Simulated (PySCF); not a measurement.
A species of formula C5H10O2Si has this rotational fingerprint, computed with CAM-B3LYP/def2-SVPD in PySCF (dipole) on a GFN2-xTB geometry, gas phase:

| Item | Value |
| --- | --- |
| Rotational constants | A = 4106, B = 1051, C = 992.2 MHz |
| Dipole components | \|μa\| = 1.53 D, \|μb\| = 0.32 D, \|μc\| = 0.83 D |
| Inertial defect | -94.43 u·Å² |
| κ | -0.96 |

Question: Which candidate fits, each taken in the one conformer that was computed?
A. `[CH2:1]=[CH:2][C@:3]1([OH:4])[CH2:5][Si@@H:6]([OH:7])[CH2:8]1` with C1–C2–C3–O4 -7°, C2–C3–O4–H -55°, C5–Si6–O7–H 48°, C2–C3–C5–Si6 -139°, C3–C5–Si6–O7 -98°, C5–Si6–C8–C3 -15°, C2–C3–C8–Si6 139°
B. `[CH3:1][SiH:2]([CH3:3])[CH2:4][C:5](=[O:6])[CH:7]=[O:8]` with C1–Si2–C4–C5 -77°, Si2–C4–C5–O6 90°, C4–C5–C7–O8 22°
C. `[O:1]=[CH:2][C@H:3]1[CH2:4][O:5][CH2:6][CH2:7][SiH2:8]1` with O1–C2–C3–C4 158°, C2–C3–C4–O5 62°, C3–C4–O5–C6 74°, C4–O5–C6–C7 -73°, O5–C6–C7–Si8 56°

Answer: A. It is C=C[C@]1(O)C[Si@@H](O)C1, a near-prolate asymmetric top, point group C1. The candidates at the same level (rigid rotor, commonest isotopes):

| SMILES | A (MHz) | B (MHz) | C (MHz) | μa (D) | μb (D) | μc (D) | Δ (u·Å²) | point group | rotor |
| --- | --- | --- | --- | --- | --- | --- | --- | --- | --- |
| O=C[C@H]1COCC[SiH2]1 | 2481 | 1451 | 1134 | 3.35 | 0.50 | 1.30 | -106.11 | C1 | asymmetric top |
| C[SiH](C)CC(=O)C=O | 2358 | 1159 | 902.7 | 1.64 | 0.56 | 1.07 | -90.57 | C1 | asymmetric top |
| C=C[C@]1(O)C[Si@@H](O)C1 | 4106 | 1051 | 992.2 | 1.53 | 0.32 | 0.83 | -94.43 | C1 | near-prolate asymmetric top |

`O=C[C@H]1COCC[SiH2]1` has A 40 % too low; `C[SiH](C)CC(=O)C=O` has A 43 % too low. No structure here is proved a minimum.

Time and hardware: 3 timed runs behind this (TDDFT CAM-B3LYP/def2-SVPD; inputs of 18 atoms) took 77 s to 2.7 min of wall time each, on one thread of various Arm Neoverse and Intel Xeon processors. The hosts were shared with other jobs.
